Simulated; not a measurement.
Atomisation energy: 6 cases among silicon compounds with O, N or halogens, in kcal/mol. Each molecule is optimised on its own at B3LYP-D3(BJ)/def2-TZVP, one conformer each, not searched for the lowest. Cores are frozen in the correlated levels unless marked. Open shells are spin-unrestricted. No spin-orbit coupling. Non-relativistic. Atomisation energies are electronic, to ground-state atoms; the column to compare with has the core term from cc-pwCVTZ added, other frozen-core levels have none. The column to compare with is coupled cluster with the program, a level with limits of its own, on species with small T1 and stable references: CCSD(T)/CBS(cc-pV(T+d)Z,cc-pV(Q+d)Z). Basis-set limits of correlation are two-point, X^-3; Hartree-Fock from the larger set.

The cases are all of a share (6 cases) of this class's members that had been run, up to Cl and in the lowest spin state found, with this coupled-cluster level, T1 under 0.025 (0.045 for open shells), stable and nearly pure references and no caution of the program. Left out: atoms, ions and triplets as subjects, saddle points, species that the lists mark as multireference, runs with a caution of the program, species with a measured enthalpy of formation or without the core term. The levels beside PBE were drawn at random too.

```
species (SMILES)                             coupled cluster  difference of PBE/def2-TZVPD  difference of r2SCAN/def2-TZVPD  difference of PBE0/def2-TZVPD  difference of wB97M-V/def2-TZVPD  difference of RI-MP2/CBS(cc-pV(T+d)Z,cc-pV(Q+d)Z)  difference of CCSD(T)/cc-pV(D+d)Z  difference of CCSD(T)/aug-cc-pV(T+d)Z
-------------------------------------------  ---------------  -------------------------------------  ----------------------------------------  --------------------------------------  -----------------------------------------  ----------------------------------------------------------  ------------------------------------------  ----------------------------------------------
C=C[SiH2]COC [ethenyl(methoxymethyl)silane]           1458.1                                   12.1                                      -5.5                                    -8.4                                       -2.6                                                        11.6                                      -112.7                                           -32.2
C=C([SiH2]Cl)[SiH2]Cl                                 1023.8                                   -6.5                                      -5.1                                   -13.8                                       -2.6                                                        12.8                                       -90.8                                           -28.2
CO[Si](O)(O)OC [dihydroxy(dimethoxy)silane]           1470.3                                    1.4                                     -12.8                                   -28.6                                       -8.9                                                        31.5                                      -145.3                                           -36.3
[SiH3]CC=C(Cl)Cl                                      1030.2                                   13.3                                      -0.2                                    -2.2                                       -0.7                                                        16.2                                       -84.3                                           -25.9
COCC[SiH3]                                            1307.1                                    4.3                                      -5.6                                   -10.2                                       -2.4                                                         6.3                                       -96.5                                           -26.8
C[Si](C)(N)N                                          1332.4                                    2.7                                     -12.2                                   -13.8                                       -1.0                                                         6.3                                      -125.5                                           -32.4
```

```csv
level,mean signed difference,median signed difference,mean absolute difference
PBE/def2-TZVPD,4.55,3.50,6.72
r2SCAN/def2-TZVPD,-6.90,-5.55,6.90
PBE0/def2-TZVPD,-12.83,-12.00,12.83
wB97M-V/def2-TZVPD,-3.03,-2.50,3.03
"RI-MP2/CBS(cc-pV(T+d)Z,cc-pV(Q+d)Z)",14.12,12.20,14.12
CCSD(T)/cc-pV(D+d)Z,-109.18,-104.60,109.18
CCSD(T)/aug-cc-pV(T+d)Z,-30.30,-30.20,30.30
```

PBE lies above in 5 of 6 cases and within 1 kcal/mol in 0; its mean signed difference is 4.55, the median 3.50, the mean absolute difference 6.72, and the range -6.5 to 13.3 kcal/mol.
